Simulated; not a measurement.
Born–Oppenheimer molecular dynamics of C2H6STe (10 atoms, charge 0, multiplicity 1). It starts from a relaxed structure.

Computed with an electronic-structure code, RHF/def2-SVP.

```json
{
  "ensemble": "NVE (velocity Verlet)",
  "time step": "0.5 fs",
  "steps asked": "266",
  "starting velocities drawn for": "700 K",
  "masses": "H 3.016 u",
  "seed": "329386"
}
```

Frames 0.5 fs apart, positions in Å, forces in eV/Å.

Velocities at 5 fs (Å/ps):

```
C 0.23 2.23 -3.78
C -4.30 -3.55 -6.38
S 1.97 2.45 -6.65
Te -0.86 -0.75 2.80
H 3.14 -8.15 7.16
H 18.57 14.03 5.23
H -6.17 -0.08 -2.33
H 1.25 1.38 -15.02
H -0.20 -3.80 -8.26
H 15.25 7.73 5.92
```

```xyz
10
Properties=species:S:1:pos:R:3:forces:R:3 time_fs=5 energy_less_start_eV=0.302 T=409
C -0.474 1.167 0.024 1.34 -0.34 -2.30
C -0.066 -0.330 -0.066 -0.39 0.30 -0.67
S 1.566 -0.557 -0.901 -0.16 -0.14 0.78
Te 0.050 -1.136 1.995 -0.61 2.38 0.13
H 0.277 1.702 0.584 0.14 0.25 0.49
H -0.435 1.667 -1.021 -0.49 -1.02 1.71
H -1.435 1.255 0.481 -0.81 0.33 0.19
H -0.820 -0.910 -0.653 0.63 0.45 0.82
H 1.176 -0.227 -2.120 -0.19 0.13 -0.44
H 0.391 -2.563 1.521 0.55 -2.35 -0.72
10
Properties=species:S:1:pos:R:3:forces:R:3 time_fs=5.5 energy_less_start_eV=0.309 T=402
C -0.474 1.168 0.022 1.29 -0.36 -2.12
C -0.068 -0.332 -0.070 -0.31 0.38 -0.65
S 1.567 -0.556 -0.904 -0.19 -0.14 0.79
Te 0.049 -1.136 1.997 -0.64 2.44 0.08
H 0.278 1.698 0.588 0.09 0.23 0.47
H -0.426 1.673 -1.018 -0.52 -1.03 1.65
H -1.438 1.255 0.480 -0.68 0.34 0.12
H -0.820 -0.909 -0.660 0.59 0.42 0.83
H 1.176 -0.229 -2.124 -0.19 0.13 -0.43
H 0.399 -2.560 1.524 0.57 -2.39 -0.73
10
Properties=species:S:1:pos:R:3:forces:R:3 time_fs=6 energy_less_start_eV=0.306 T=405
C -0.473 1.169 0.019 1.22 -0.39 -1.88
C -0.070 -0.333 -0.073 -0.21 0.47 -0.62
S 1.568 -0.555 -0.908 -0.23 -0.14 0.79
Te 0.049 -1.137 1.998 -0.66 2.43 0.01
H 0.280 1.694 0.592 0.03 0.19 0.44
H -0.418 1.679 -1.013 -0.55 -1.01 1.55
H -1.442 1.255 0.479 -0.52 0.34 0.03
H -0.818 -0.908 -0.666 0.53 0.37 0.81
H 1.175 -0.230 -2.129 -0.18 0.12 -0.40
H 0.407 -2.559 1.526 0.58 -2.37 -0.72
10
Properties=species:S:1:pos:R:3:forces:R:3 time_fs=6.5 energy_less_start_eV=0.295 T=416
C -0.472 1.170 0.016 1.12 -0.42 -1.57
C -0.073 -0.335 -0.076 -0.10 0.57 -0.57
S 1.569 -0.553 -0.911 -0.27 -0.13 0.76
Te 0.048 -1.137 2.000 -0.67 2.37 -0.08
H 0.282 1.690 0.596 -0.04 0.15 0.40
H -0.409 1.684 -1.007 -0.58 -0.98 1.40
H -1.446 1.256 0.478 -0.34 0.34 -0.08
H -0.816 -0.906 -0.672 0.46 0.31 0.78
H 1.175 -0.232 -2.134 -0.17 0.11 -0.36
H 0.416 -2.560 1.527 0.58 -2.29 -0.69
10
Properties=species:S:1:pos:R:3:forces:R:3 time_fs=7 energy_less_start_eV=0.279 T=431
C -0.471 1.171 0.013 1.00 -0.46 -1.21
C -0.075 -0.336 -0.080 0.04 0.67 -0.50
S 1.570 -0.552 -0.914 -0.32 -0.13 0.73
Te 0.048 -1.137 2.001 -0.65 2.25 -0.18
H 0.283 1.687 0.601 -0.11 0.10 0.34
H -0.402 1.688 -1.000 -0.59 -0.92 1.22
H -1.451 1.257 0.477 -0.14 0.33 -0.18
H -0.814 -0.904 -0.678 0.37 0.24 0.73
H 1.174 -0.234 -2.139 -0.15 0.09 -0.31
H 0.425 -2.562 1.528 0.56 -2.16 -0.65
10
Properties=species:S:1:pos:R:3:forces:R:3 time_fs=7.5 energy_less_start_eV=0.260 T=449
C -0.470 1.172 0.009 0.87 -0.51 -0.80
C -0.077 -0.338 -0.084 0.19 0.78 -0.42
S 1.571 -0.551 -0.917 -0.37 -0.12 0.69
Te 0.047 -1.137 2.002 -0.63 2.09 -0.30
H 0.285 1.683 0.606 -0.18 0.05 0.29
H -0.394 1.692 -0.993 -0.60 -0.84 0.99
H -1.456 1.258 0.475 0.06 0.32 -0.29
H -0.812 -0.902 -0.682 0.27 0.16 0.67
H 1.174 -0.235 -2.144 -0.13 0.07 -0.25
H 0.435 -2.567 1.529 0.52 -1.99 -0.59
10
Properties=species:S:1:pos:R:3:forces:R:3 time_fs=8 energy_less_start_eV=0.242 T=466
C -0.469 1.172 0.006 0.73 -0.58 -0.34
C -0.080 -0.339 -0.088 0.35 0.89 -0.32
S 1.571 -0.550 -0.920 -0.42 -0.11 0.63
Te 0.047 -1.137 2.004 -0.59 1.88 -0.43
H 0.286 1.680 0.612 -0.26 0.00 0.22
H -0.388 1.694 -0.984 -0.60 -0.74 0.73
H -1.461 1.259 0.474 0.26 0.30 -0.39
H -0.809 -0.900 -0.686 0.15 0.07 0.60
H 1.173 -0.237 -2.150 -0.11 0.06 -0.18
H 0.445 -2.573 1.529 0.47 -1.77 -0.51
10
Properties=species:S:1:pos:R:3:forces:R:3 time_fs=8.5 energy_less_start_eV=0.228 T=480
C -0.467 1.173 0.002 0.59 -0.66 0.14
C -0.082 -0.340 -0.091 0.52 1.00 -0.22
S 1.572 -0.549 -0.923 -0.47 -0.10 0.58
Te 0.046 -1.137 2.005 -0.54 1.65 -0.57
H 0.288 1.676 0.617 -0.33 -0.05 0.16
H -0.381 1.696 -0.974 -0.58 -0.61 0.43
H -1.465 1.261 0.472 0.44 0.29 -0.49
H -0.806 -0.898 -0.690 0.03 -0.03 0.51
H 1.172 -0.238 -2.156 -0.08 0.04 -0.11
H 0.455 -2.580 1.528 0.41 -1.52 -0.43
10
Properties=species:S:1:pos:R:3:forces:R:3 time_fs=9 energy_less_start_eV=0.220 T=488
C -0.466 1.173 -0.002 0.45 -0.76 0.64
C -0.084 -0.341 -0.095 0.69 1.10 -0.10
S 1.573 -0.548 -0.926 -0.52 -0.09 0.51
Te 0.046 -1.137 2.007 -0.47 1.40 -0.71
H 0.289 1.673 0.623 -0.39 -0.09 0.09
H -0.375 1.698 -0.965 -0.56 -0.47 0.11
H -1.469 1.263 0.470 0.61 0.27 -0.57
H -0.804 -0.896 -0.693 -0.10 -0.13 0.42
H 1.171 -0.239 -2.162 -0.06 0.02 -0.04
H 0.466 -2.589 1.528 0.34 -1.26 -0.34
10
Properties=species:S:1:pos:R:3:forces:R:3 time_fs=9.5 energy_less_start_eV=0.219 T=489
C -0.464 1.174 -0.005 0.31 -0.86 1.14
C -0.086 -0.341 -0.099 0.87 1.20 0.01
S 1.574 -0.546 -0.929 -0.56 -0.08 0.44
Te 0.045 -1.138 2.008 -0.41 1.13 -0.85
H 0.289 1.669 0.628 -0.45 -0.14 0.02
H -0.370 1.700 -0.955 -0.53 -0.31 -0.24
H -1.473 1.265 0.468 0.76 0.25 -0.65
H -0.801 -0.894 -0.696 -0.22 -0.23 0.33
H 1.170 -0.241 -2.168 -0.03 0.00 0.04
H 0.477 -2.599 1.526 0.27 -0.98 -0.25
10
Properties=species:S:1:pos:R:3:forces:R:3 time_fs=10 energy_less_start_eV=0.225 T=483
C -0.462 1.174 -0.008 0.19 -0.98 1.63
C -0.087 -0.342 -0.103 1.03 1.28 0.13
S 1.575 -0.545 -0.932 -0.61 -0.06 0.38
Te 0.045 -1.138 2.009 -0.33 0.87 -1.00
H 0.290 1.666 0.634 -0.50 -0.17 -0.04
H -0.365 1.701 -0.945 -0.49 -0.13 -0.59
H -1.476 1.267 0.465 0.88 0.23 -0.70
H -0.798 -0.892 -0.699 -0.34 -0.32 0.24
H 1.169 -0.242 -2.174 0.00 -0.02 0.11
H 0.489 -2.609 1.525 0.19 -0.69 -0.16
10
Properties=species:S:1:pos:R:3:forces:R:3 time_fs=10.5 energy_less_start_eV=0.238 T=470
C -0.460 1.173 -0.011 0.07 -1.10 2.08
C -0.089 -0.342 -0.107 1.18 1.35 0.25
S 1.575 -0.544 -0.934 -0.66 -0.05 0.31
Te 0.044 -1.138 2.011 -0.25 0.60 -1.14
H 0.290 1.662 0.640 -0.54 -0.20 -0.09
H -0.360 1.702 -0.936 -0.45 0.04 -0.93
H -1.478 1.270 0.461 0.97 0.21 -0.75
H -0.796 -0.891 -0.701 -0.45 -0.41 0.15
H 1.168 -0.243 -2.180 0.02 -0.04 0.18
H 0.500 -2.620 1.524 0.11 -0.41 -0.07
```

Of the whole run (133 fs, mean temperature of the second half 359 K): The conserved energy stayed within 0.15 meV per atom of its start (net change 0.15 meV per atom), so the integration is sound. Over the second half the temperature averaged 0.51 of the 700 K drawn at the start: a run that starts near a minimum puts about half its kinetic energy into the potential. A run of 0.13 ps of so small a system gives no equilibrium averages.

Run time: 12 min on 2 threads of Arm Neoverse N1, on a shared host, peak memory 0.23 GiB.
